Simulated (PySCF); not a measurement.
PySCF input:

```python
from pyscf import gto, scf, dft

mol = gto.M(
    atom='''
    Bi    0.02088028    0.00996680    0.73258481
    Br    0.86526298   -1.73996508   -0.87049242
    Br   -0.91477906    1.71632952   -0.86678013
    ''',
    basis='def2-tzvpd',
    ecp='def2-tzvp',
    charge=1,
    spin=0,
    verbose=4,
)

mf = dft.RKS(mol, xc='tpssh').density_fit(auxbasis='def2-universal-jkfit')
mf.grids.level = 3
mf.conv_tol = 1e-9
mf.max_cycle = 100
mf.max_memory = 1500
mf.kernel()
if not mf.converged:
    mf = mf.newton()
    mf.kernel(mf.make_rdm1())
mf.analyze()
```

Predict the final energy.

-5362.51421 Eh (TPSSh/def2-TZVPD).
